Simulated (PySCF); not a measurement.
Ionisation energy of Rn⁷⁷⁺ by level of theory

Rn⁷⁷⁺ [He] 2s2 2p5 [2p1/2^2 2p3/2^3, M_J = 3/2] → Rn⁷⁸⁺ [He] 2s2 2p4 [2p1/2^2 2p3/2^2, M_J = 2], as a difference of total energies. All numbers are calculated (PySCF 2.14, the two-component X2C-1e Hamiltonian, in an even-tempered Gaussian basis (16 s from 69 bohr⁻², ratio 2.4; 13 p from 90 bohr⁻², ratio 2.4; 5 d from 300 bohr⁻², ratio 2.6; 4 f from 460 bohr⁻², ratio 2.6)). Correlated levels: nothing frozen; the 22 highest virtual spinors dropped. "Screened" scales the spin-orbit matrix elements by Boettger's factors to mimic the two-electron term; Breit and QED terms are absent.

| method | ionisation energy (eV) |
| --- | --- |
| GHF (spin-free) | 22957.0 |
| GMP2 (spin-free) | 22958.8 |
| GHF (screened spin-orbit) | 22189.1 |
| GMP2 (screened spin-orbit) | 22190.9 |

For this ion Breit and QED terms and the two-electron picture change, all absent here, outweigh the correlation shift from GHF to GMP2.

The spin-free rows relax to the high-spin LS determinant and lack the spin-orbit shift.

The labels give the starting determinants; with spin-orbit coupling the two ends relaxed to ⟨J²⟩ = 3.75, ⟨L²⟩ = 2.05, ⟨S²⟩ = 0.80 and ⟨J²⟩ = 6.00, ⟨L²⟩ = 3.34, ⟨S²⟩ = 1.38.

For comparison: 22160 ± 120 eV (theoretical estimate listed by NIST; NIST Atomic Spectra Database, ionization energies).
